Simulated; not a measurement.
Gas-phase electronic energies from the program, PBE0-D4/def2-TZVP geometries. CCSD(T)/CBS is the MP2 limit (def2-TZVPP, def2-QZVPP) plus CCSD(T) − MP2 in def2-TZVPP, frozen cores. DFT in def2-TZVPP. B3LYP here is the variant with VWN-RPA as its local correlation; programs differ in this. HSE06 is defined as in plane-wave codes. One conformer a species, not always the lowest.

Reaction (ligand exchange at the Al–S bond): `CC(C)[S][Al]([CH3])[CH3]` + `O=C/C=C\O` → `[CH3][Al-]1([CH3])[O]C=CC=[O+]1` + `CC(C)S`

`CC(C)[S][Al]([CH3])[CH3]`:

```xyz
20

C    -2.164   -1.362    1.355
C    -0.790   -0.946    0.863
C     0.247   -2.029    1.093
S    -0.912   -0.536   -0.928
Al    0.520    1.092   -1.177
C     1.491    1.759    0.384
C     0.724    1.810   -2.978
H    -2.515   -2.246    0.816
H    -2.124   -1.608    2.420
H    -2.896   -0.566    1.210
H    -0.486   -0.037    1.387
H    -0.009   -2.931    0.533
H     1.239   -1.706    0.773
H     0.296   -2.287    2.156
H     2.278    2.460    0.095
H     0.819    2.288    1.068
H     1.955    0.952    0.959
H     0.062    1.323   -3.698
H     0.513    2.884   -2.999
H     1.753    1.687   -3.332
```

`O=C/C=C\O`:

Z-matrix (Å, degrees):
```
C
C 1 1.428
O 1 1.235 2 123.3
H 1 1.103 2 117.8 3 -180.0
C 2 1.361 1 118.6 3 0.0
H 2 1.080 1 120.8 3 -180.0
O 5 1.306 2 123.5 1 -0.0
H 5 1.088 2 122.4 1 180.0
H 7 1.010 5 105.2 2 -0.0
```

`[CH3][Al-]1([CH3])[O]C=CC=[O+]1`:

Cartesian coordinates in Å:
```
C 1.913 -0.231 1.436
Al 0.721 0.192 -0.051
C 1.309 1.097 -1.678
O -0.220 -1.343 -0.525
C -1.460 -1.534 -0.377
C -2.364 -0.633 0.174
C -1.961 0.615 0.635
O -0.782 1.068 0.612
H 2.374 0.670 1.854
H 2.732 -0.888 1.123
H 1.391 -0.736 2.256
H 0.492 1.237 -2.393
H 2.095 0.533 -2.193
H 1.722 2.088 -1.462
H -1.837 -2.504 -0.721
H -3.406 -0.911 0.248
H -2.719 1.280 1.062
```

`CC(C)S`:

Cartesian coordinates in Å:
```
C 0.119 0.517 1.220
C 0.006 0.461 -0.293
C 0.594 -0.815 -0.868
S -1.705 0.734 -0.856
H -0.287 1.449 1.614
H -0.429 -0.311 1.677
H 1.166 0.435 1.528
H 0.531 1.321 -0.722
H 1.647 -0.912 -0.583
H 0.063 -1.690 -0.484
H 0.525 -0.829 -1.956
H -2.229 -0.360 -0.277
```

```json
{"level": "PBE-D4", "ΔE (kcal/mol)": "-28.8", "difference from CCSD(T)/CBS": "4.6"}
{"level": "B3LYP-D4", "ΔE (kcal/mol)": "-34.6", "difference from CCSD(T)/CBS": "-1.2"}
{"level": "r2SCANh-D4", "ΔE (kcal/mol)": "-34.2", "difference from CCSD(T)/CBS": "-0.8"}
{"level": "HSE06-D4", "ΔE (kcal/mol)": "-31.5", "difference from CCSD(T)/CBS": "1.9"}
{"level": "BHLYP-D4", "ΔE (kcal/mol)": "-38.0", "difference from CCSD(T)/CBS": "-4.6"}
{"level": "ωB97X-V", "ΔE (kcal/mol)": "-34.7", "difference from CCSD(T)/CBS": "-1.3"}
{"level": "PBE-QIDH", "ΔE (kcal/mol)": "-33.4", "difference from CCSD(T)/CBS": "0.0"}
{"level": "revPBE", "ΔE (kcal/mol)": "-28.1", "difference from CCSD(T)/CBS": "5.3"}
{"level": "r2SCAN", "ΔE (kcal/mol)": "-33.5", "difference from CCSD(T)/CBS": "-0.1"}
{"level": "HF/def2-SVP", "ΔE (kcal/mol)": "-42.2", "difference from CCSD(T)/CBS": "-8.8"}
{"level": "MP2/def2-SVP", "ΔE (kcal/mol)": "-34.8", "difference from CCSD(T)/CBS": "-1.4"}
{"level": "CCSD/def2-SVP", "ΔE (kcal/mol)": "-36.7", "difference from CCSD(T)/CBS": "-3.3"}
{"level": "CCSD(T)/def2-SVP", "ΔE (kcal/mol)": "-35.6", "difference from CCSD(T)/CBS": "-2.2"}
{"level": "SCS-MP2/def2-TZVPP", "ΔE (kcal/mol)": "-34.2", "difference from CCSD(T)/CBS": "-0.8"}
{"level": "CCSD(T)/def2-TZVPP", "ΔE (kcal/mol)": "-33.8", "difference from CCSD(T)/CBS": "-0.4"}
{"level": "MP2/CBS(def2)", "ΔE (kcal/mol)": "-32.1", "difference from CCSD(T)/CBS": "1.3"}
{"level": "CCSD(T)/CBS", "ΔE (kcal/mol)": "-33.4", "difference from CCSD(T)/CBS": "0"}
```

Largest T1 diagnostic among the species: 0.018.

From BLYP to BHLYP (50 % exact exchange), in def2-TZVPP and without D4, ΔE moves by −6.2 kcal/mol. In def2-TZVPP, CCSD(T) changes the Hartree–Fock value by +7.8 kcal/mol (the triples alone add +1.5 kcal/mol) and MP2 changes it by +9.1 kcal/mol. At CCSD(T), def2-SVP lies −2.2 kcal/mol from the extrapolated value and def2-TZVPP −0.4 kcal/mol.

CCSD(T)/CBS has its own doubt, a few kJ/mol and more with outer-core shells, so smaller differences from it don't rank the levels.

Wall times of runs on species here (9 to 20 atoms): BHLYP-D4/def2-TZVPP single point (4 runs), 1.9 to 5.5 s each on 2 to 4 threads, plus one NVIDIA H100 GPU for 2 of the runs; HSE06-D4/def2-TZVPP single point (3 runs), 2.2 to 2.3 s each on 2 to 4 threads, plus one NVIDIA H100 GPU for one of the runs; CCSD(T)/def2-SVP single point (4 runs), 2.1 to 11 s each on 2 to 4 threads, plus one NVIDIA H100 GPU for 2 of the runs; wB97X-V/def2-TZVPP single point (4 runs), 2.7 to 8.5 s each on 2 to 4 threads, plus one NVIDIA H100 GPU for 2 of the runs; PBE0-D4/def2-TZVP relaxation (4 runs), 10 to 21 s each on 2 to 4 threads, plus one NVIDIA H100 GPU for 2 of the runs; PBE0-D4/def2-TZVP vibrational analysis (2 runs), 84 to 93 s each on 2 to 4 threads. The processor was AMD EPYC 7R13 (where recorded). Some hosts and some GPUs were shared, so the times are rough. The program was a development build.
